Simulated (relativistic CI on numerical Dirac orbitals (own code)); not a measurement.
## Radial parameters of No93+

Computed by Dirac-Coulomb-Breit CI, orbitals from a KLI potential per configuration, a model potential for QED, unscaled Slater integrals (own radial code, finite nucleus).

Slater integrals F^k, G^k are unscaled and averaged over j, outside the closed core 1s2; ζ comes from projecting the Hamiltonian with its Breit term on Σ l·s of the shell.

- 2s²2p⁵: ζ(2p) = 3.5601e+07 cm⁻¹; <r>(2p) = 0.04478, <r^2>(2p) = 0.002503 (bohr units).
- 2s²2p⁴3s: F^2(2p,2p) = 2.0248e+06, ζ(2p) = 3.5895e+07, G^1(2p,3s) = 239390 cm⁻¹; <r>(2p) = 0.04461, <r^2>(2p) = 0.002483, <r>(3s) = 0.1152, <r^2>(3s) = 0.01532 (bohr units).
- 2s²2p⁴3p: F^2(2p,2p) = 2.0241e+06, ζ(2p) = 3.59e+07, F^2(2p,3p) = 599920, G^0(2p,3p) = 263160, G^2(2p,3p) = 268640, ζ(3p) = 1.0226e+07 cm⁻¹; <r>(2p) = 0.04463, <r^2>(2p) = 0.002485, <r>(3p) = 0.1172, <r^2>(3p) = 0.01609 (bohr units).

Averages of the first 10 configurations, taken without configuration mixing, which lowers the lowest level and can move excited configurations by several eV; other configurations of the list can lie among them:

| Configuration | Parity | States | Average energy above the lowest level (eV) |
| --- | --- | --- | --- |
| 2s²2p⁵ | odd | 6 | 2208.4 |
| 2s2p⁶ | even | 2 | 7437.6 |
| 2s²2p⁴3s | even | 30 | 20247.0 |
| 2s²2p⁴3p | odd | 90 | 21749.4 |
| 2s²2p⁴3d | even | 150 | 22835.9 |
| 2p⁶3s | even | 2 | 30726.5 |
| 2p⁶3p | odd | 6 | 32205.8 |
| 2s2p⁵3s | odd | 24 | 25437.9 |
| 2p⁶3d | even | 10 | 33294.4 |
| 2s2p⁵3p | even | 72 | 26928.8 |

Cost: the calculation behind this took 1 s on one thread (processor not recorded).
